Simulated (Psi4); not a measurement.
C5H5N (SMILES C=C=C(C)C#N), singlet, at a GFN2-xTB geometry.

Psi4 was given this input:
```
memory 2 GB

molecule mol {
0 1
  C     2.306350   -0.575112    0.400365
  C     1.038442   -0.370211    0.276402
  C    -0.247913   -0.160499    0.149054
  C    -1.312386   -0.943468    0.870121
  C    -0.693696    0.865029   -0.718370
  N    -1.076093    1.690748   -1.415807
  H     2.894514   -0.064670    1.146847
  H     2.836466   -1.262775   -0.239804
  H    -1.970931   -1.427706    0.149667
  H    -1.915073   -0.274793    1.484014
  H    -0.857102   -1.699730    1.504494
}

set basis def2-sv(p)
set reference rks

energy('pbe')
print_variables()
```

Q: Give the total energy at the level Psi4 with PBE/def2-SV(P).

A: -247.6974 Eh

Q: What nuclear repulsion energy does PBE/def2-SV(P) give?

A: 184.8206 Eh

Q: Give the dipole moment at the level PBE/def2-SV(P).

A: 3.95 D
